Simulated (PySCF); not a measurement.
**Excitation energy of At⁺ by level of theory**

At⁺ [Xe] 4f14 5d10 6s2 6p4 (3P) → At⁺ [Xe] 4f14 5d10 6s1 6p5 (3P), as a difference of total energies. Calculation: PySCF 2.14, in aug-cc-pwCVTZ-PP with ECP60MDF (8s7p6d4f1g, 96 functions); scalar relativity through the core potential. Correlated levels: valence: 5s2 5p6 5d10 frozen. The calculations carry no spin-orbit coupling.

| method | excitation energy (cm⁻¹) |
| --- | --- |
| UHF | 115090 |
| MP2 (valence) | 107970 |
| SCS-MP2 (valence) | 106920 |
| CCSD (valence) | 94231 |
| CCSD(T) (valence) | 84515 |

Spin-orbit coupling is strong in these open shells (close to jj coupling). The scalar numbers leave it out and a first-order estimate fails, so it can dominate the gap to the real levels.

The coupled-cluster amplitudes are large for the upper state (T1 above 0.03 or a double amplitude above 0.15), so a single reference is strained.
